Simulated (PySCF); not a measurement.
strontium atom (Sr), singlet (core potentials on Sr).

The PySCF input:
```python
from pyscf import gto, scf, dft

mol = gto.Mole()
mol.atom = '''
    Sr    0.000000    0.000000    0.000000
'''
mol.basis = 'def2-tzvp'
mol.ecp = {'Sr': 'def2-tzvp'}
mol.charge = 0
mol.spin = 0
mol.verbose = 5
mol.build()

mf = dft.UKS(mol)
mf.xc = 'r2scan'
mf.kernel()
```

**Question.** What HOMO-LUMO gap does PySCF with R2SCAN/def2-TZVP give?

**Answer.** 2.40 eV

**Question.** Predict the number of basis functions from R2SCAN/def2-TZVP.

**Answer.** 33

**Question.** What total energy does R2SCAN/def2-TZVP give?

**Answer.** -30.6886 Eh

**Question.** What HOMO energy does R2SCAN/def2-TZVP give?

**Answer.** -3.58 eV
